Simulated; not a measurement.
All-electron atom: the fermium ion Fm88+ in [Ne] 3d2 (not the ground configuration). Method: Dirac Kohn-Sham, RPBE, spin-unpolarised, spherical densities, finite nucleus; open shells fill j = l - 1/2 first; Fermi nuclear charge, rms radius 5.89 fm (estimated from 0.836 A^(1/3) + 0.57 fm); computed with a radial shooting solver on a logarithmic mesh with Libxc functionals. Some entries of the table are withheld. Estimate them.

| orbital | occ. | eigenvalue (hartree) | <r> (bohr) | r(max) (bohr) |
|---|---|---|---|---|
| 1s1/2 | 2 | -5573.523 | 0.01199 | (1) |
| 2s1/2 | 2 | -1336.373 | 0.04890 | 0.04226 |
| 2p1/2 | 2 | (2) | 0.03897 | 0.02926 |
| 2p3/2 | 4 | (3) | 0.04999 | 0.03912 |
| 3s1/2 | 0 | (4) | 0.1207 | 0.1154 |
| 3p1/2 | 0 | -533.8698 | 0.1117 | (5) |
| 3p3/2 | 0 | -472.4738 | 0.1281 | (6) |
| 3d3/2 | 2 | (7) | 0.1083 | 0.09184 |
| 3d5/2 | 0 | (8) | 0.1131 | 0.09625 |

Answer. 
(1) 1s1/2 r(max) (bohr): 0.006917
(2) 2p1/2 eigenvalue (hartree): -1310.166
(3) 2p3/2 eigenvalue (hartree): -1088.985
(4) 3s1/2 eigenvalue (hartree): -543.2812
(5) 3p1/2 r(max) (bohr): 0.1055
(6) 3p3/2 r(max) (bohr): 0.1226
(7) 3d3/2 eigenvalue (hartree): -461.4941
(8) 3d5/2 eigenvalue (hartree): -448.6154

Cost: the calculation behind this took 0.05 s (wall time) on one thread (processor not recorded).
